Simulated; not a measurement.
A set of 12 reactions (ligand exchange), with CCSD(T)/CBS values in kJ/mol:

| reaction | ΔE |
| --- | --- |
| `CNC(=N)[SiH3]` + `C=C(O)F` → `C=C(F)O[SiH3]` + `CNC=N` | -90.3 |
| `B[Si](C)(O)F` + `BC(O)O` → `BOC(B)O` + `C[SiH](O)F` | -154.6 |
| `C#C[S][GaH][F]` + H₂Se → `[F][GaH][SeH]` + `C#CS` | -18.9 |
| `O[Si]1([SeH])CO1` + `O[SiH3]` → `O[Si]1(O[SiH3])CO1` + H₂Se | -59.7 |
| `C[SiH2][CH2][SbH2]` + H₂S → `[SH][SbH2]` + `C[SiH2]C` | -60.2 |
| `[OH][Sc]([F])[O][SiH3]` + `CC[SiH2]O` → `CC[SiH2]O[SiH3]` + `[OH][Sc]([OH])[F]` | 6.6 |
| `BC(C)(Cl)C=O` + `CCNC` → `BN(C)CC` + `CC(Cl)C=O` | -133.6 |
| `CO[SiH2]CO` + CH₃SH → `CO[SiH2]SC` + CH₃OH | -86.9 |
| `[AlH2][O][GaH][SiH3]` + `[SiH3]P` → `[SiH3][PH][GaH][SiH3]` + `[OH][AlH2]` | 13.4 |
| `C[SiH]([SiH3])BO` + `O[SiH2][SeH]` → `O[SiH2][Se][SiH3]` + `C[SiH2]BO` | -61.5 |
| `[OH][Zr]([OH])([OH])[c]1ccccc1` + H–F → `[OH][Zr]([OH])([OH])[F]` + `c1ccccc1` | -210.2 |
| `C[SiH2][CH2][AlH][F]` + `CNC` → `C[N](C)[AlH][F]` + `C[SiH2]C` | -80.6 |

Isolated molecules relaxed with PBE0-D4/def2-TZVP; ΔE leaves out vibrations. CCSD(T)/CBS adds triple-zeta CCSD(T) − MP2 to the extrapolated MP2 energy (def2 sets, frozen cores). This one scheme is used for every species. DFT in def2-TZVPP. B3LYP here is the variant with VWN-RPA as its local correlation; programs differ in this. def2 core potentials past Kr. For Ga, Sb, Sc, Se, Zr outer-core shells are correlated without core-valence functions, which leaves a few kJ/mol of doubt a bond. Scalar relativity is left out up to krypton. One conformer a species, not always the lowest. Close contacts that the SMILES don't draw, and that count in the energies: O···B 1.66 Å in `BC(O)O`; B···O 1.72 Å in `BOC(B)O`; Cl···B 2.09 Å in `BC(C)(Cl)C=O`.

(1) Give the mean, mean absolute and largest difference (level minus CCSD(T)/CBS, kJ/mol) for: PBE-D4, r2SCAN-D4, ωB97M-V, B2PLYP, r2SCAN, PBE0, B3LYP, HF/def2-TZVPP, CCSD(T)/def2-TZVPP, MP2/def2-QZVPP, SCS-MP2/def2-QZVPP, HF/CBS(def2), MP2/CBS(def2), CCSD/CBS(def2). (An estimate is asked.)

The largest T1 diagnostic in the set is 0.017, for `[OH][Zr]([OH])([OH])[F]` (customary mark 0.02).

CCSD(T)/CBS is a level of theory with its own doubt, and the functionals carry their triple-zeta basis error, so these figures describe this set and don't rank the functionals.

Results:

(1) The calculation gave: 
```csv
level,mean,mean absolute,largest
PBE-D4,4.4,8.5,16.1
r2SCAN-D4,-0.4,4.6,-18.1
ωB97M-V,-1.2,3.5,-15.7
B2PLYP,-2.5,5.2,-17.6
r2SCAN,-0.7,5.1,-21.8
PBE0,1.3,7.2,-15.9
B3LYP,-3.2,7.5,-28.1
HF/def2-TZVPP,-9.7,14.2,-35.9
CCSD(T)/def2-TZVPP,1.3,2.5,6.8
MP2/def2-QZVPP,-0.9,3.6,-8.0
SCS-MP2/def2-QZVPP,-2.0,3.8,9.0
HF/CBS(def2),-10.2,15.1,-37.5
MP2/CBS(def2),-1.3,3.9,-9.6
CCSD/CBS(def2),-1.6,2.3,-6.4
```

Wall-clock times of runs on species here (2 to 18 atoms): PBE-D4/def2-TZVPP single point (46 runs), 0.2 to 12 s each on 2 to 4 threads, plus one NVIDIA H100 GPU for 4 of the runs; B97M-V/def2-TZVPP single point (42 runs), 0.45 to 23 s each on 2 to 4 threads, plus one NVIDIA H100 GPU for 2 of the runs; MP2/def2-QZVPP single point (37 runs), 3.6 to 73 s each on 2 to 4 threads, plus one NVIDIA H100 GPU for 4 of the runs; PBE0-D4/def2-TZVP vibrational analysis (40 runs), 1.2 s to 17 min each on 2 to 4 threads, plus one NVIDIA H100 GPU for one of the runs. They ran on various AMD EPYC, Arm Neoverse and Intel Xeon processors (where recorded). Some hosts and some GPUs were shared, and the program was a development build.
